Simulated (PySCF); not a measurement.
Computed with PBE/[At def2-SVPD with ECP60, Se def2-SVPD], scalar-relativistic core potentials, density fitting, no spin–orbit coupling, PySCF. Open shells, if any, are unrestricted.

Question: What shape and geometry does isolated singlet AtSe₃⁻ take (every ligand bound to At)?

Answer: Counting electrons, astatine keeps 2 of its valence electrons outside its bonds, so the VSEPR class is AX3E1 and the expected shape is trigonal pyramidal (C3v), as computed. The lowest minimum found is a singlet of C3v symmetry with At–Se 2.644 Å (×3); Se–At–Se 113.4° (×3). Its harmonic wavenumbers are 54 (e), 60 (a1), 186 (a1), 201 (e) cm⁻¹ and its dipole moment is 2.46 D about the centre of mass.

Only a few start shapes were tried, so a lower isomer may exist. With an element this heavy the missing spin–orbit coupling can shift these numbers.

Run time: the PySCF run behind this (4 atoms in its input) took 82 s (wall time) on 4 threads (processor not recorded).
